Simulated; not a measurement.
Basis sets compared for Ru(C5H4Me)(CO)2(SiH3) (C₈H₁₀O₂RuSi). The state is a singlet with charge 0. Geometry PBE0-D4/def2-SVP. The program on 4 threads of Arm Neoverse V2 on a shared host; times are rough, and most runs start from earlier orbitals.

```xyz
22

Ru   -0.231    0.271   -0.590
C    -0.026    0.064    1.672
C     0.264    1.155    2.649
C    -1.307   -0.409    1.284
C    -1.136   -1.527    0.399
C     0.260   -1.756    0.254
C     0.949   -0.765    1.012
H     1.194    1.683    2.399
H     0.377    0.737    3.663
H    -0.551    1.892    2.678
H    -2.261    0.000    1.616
H    -1.931   -2.117   -0.053
H     0.722   -2.550   -0.331
H     2.030   -0.679    1.117
C     0.729    1.833   -0.877
O     1.343    2.794   -1.017
C    -1.631    0.877   -1.649
O    -2.522    1.234   -2.281
Si    0.748   -0.523   -2.626
H     0.053   -1.756   -3.134
H     2.186   -0.914   -2.424
H     0.740    0.456   -3.762
```

In the def2 sets Ru takes a core potential; there is no spin–orbit coupling.

Binding counts from free atoms (Ru quintet, C triplet, H doublet, O triplet, Si triplet) in the same basis, without a counterpoise term.

```tsv
level	functions	energy (Eh)	HOMO (eV)	LUMO (eV)	binding per atom (eV)	wall time
PBE-D4/def2-SVP	239	-844.7597	-5.64	-1.69	4.97	4.3 s
PBE0-D4/def2-SVP	239	-844.7535	-6.69	-0.73	4.82	7.5 s
```

**Question.** Estimate the rows for PBE-D4/def2-TZVP, PBE0-D4/def2-TZVP.

**Answer.** 
| level | functions | energy (Eh) | HOMO (eV) | LUMO (eV) | binding per atom (eV) | wall time |
| --- | --- | --- | --- | --- | --- | --- |
| PBE-D4/def2-TZVP | 447 | -845.3979 | -5.73 | -1.81 | 4.92 | 10 s |
| PBE0-D4/def2-TZVP | 447 | -845.3875 | -6.71 | -0.81 | 4.77 | 22 s |
